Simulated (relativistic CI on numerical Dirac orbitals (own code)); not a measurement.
## One change at a time: Np51+

Base calculation: Dirac-Coulomb-Breit CI, KLI orbitals optimised for each configuration, a model potential for QED, unscaled Slater integrals.

Configurations in the expansion (outside the closed core [Ar] 3d10): 4s2.4p6.4d6, 4s2.4p6.4d5.4f, 4s2.4p5.4d7, 4s2.4p4.4d8, 4s.4p6.4d7, 4s.4p6.4d6.4f, 4p6.4d8, 4s.4p5.4d8, 4s2.4p6.4d5.5s, 4s2.4p6.4d5.5d, 4s2.4p4.4d7.5s, 4s2.4p6.4d4.5s2, 4s.4p6.4d6.5s, 4s2.4p6.4d5.6s, 4p6.4d7.5s, 4s.4p6.4d5.5s2. Levels of other configurations are missing.

Variants: (1) Breit term removed; (2) one mean potential for all configurations. Shifts of the energy above 4s2.4p6.4d6 3F_4, in cm⁻¹, for the lowest level and the first level of each name with at least 55 % of one term (blank where a level changes its place among those of its configuration and J or its character, or is not in the variant):

| Level | Base | Δ(1) | Δ(2) |
| --- | --- | --- | --- |
| 4s2.4p6.4d6 3F_4 | 0 | 0 | 0 |
| 4s2.4p6.4d6 3P_0 | 114513 | -2432 | -1 |
| 4s2.4p6.4d6 5D_3 | 448800 | +7475 | +16 |
| 4s2.4p6.4d6 3G_5 | 495081 | +10017 | +17 |
| 4s2.4p6.4d6 3H_6 | 499084 | +11491 | +18 |
| 4s2.4p6.4d6 3P_1 | 588847 | +6185 | +15 |
| 4s2.4p6.4d6 3F_3 | 598498 | +7598 | +15 |
| 4s2.4p6.4d6 5D_2 | 921266 | +14955 | +33 |
| 4s2.4p6.4d6 5D_0 | 932019 | +14222 | +32 |
| 4s2.4p6.4d6 3H_5 | 975833 | +18370 | +34 |
| 4s2.4p6.4d6 1I_6 | 995088 | +20111 | +35 |
| 4s2.4p6.4d6 1D_2 | 1170867 | +15065 | +30 |
| 4s2.4p6.4d6 1S_0 | 1248273 | +13765 | +29 |
| 4s2.4p5.4d7 5G°_6 | 2357758 | +16756 | -965 |
| 4s2.4p5.4d7 3P°_0 | 2399333 | +13742 | -919 |

At this charge energies of transitions that change n are usually good to better than 1 %, and those within a shell (Δn = 0) to a few per cent.

Ionisation energy from one configuration of each of the two ions, the ground ones as tabulated or assumed: base 2968.68 eV; Breit term removed 2970.29 eV. The NIST ASD value (theoretical) is 2969 ± 4 eV.

LS names give the leading component of a level, which can be under half, so a name can repeat, a term be missing and a line seem to break the LS rules.

Time and hardware: 3 timed runs behind this took 1.6 to 2.1 s of wall time each, on one thread (processor not recorded).
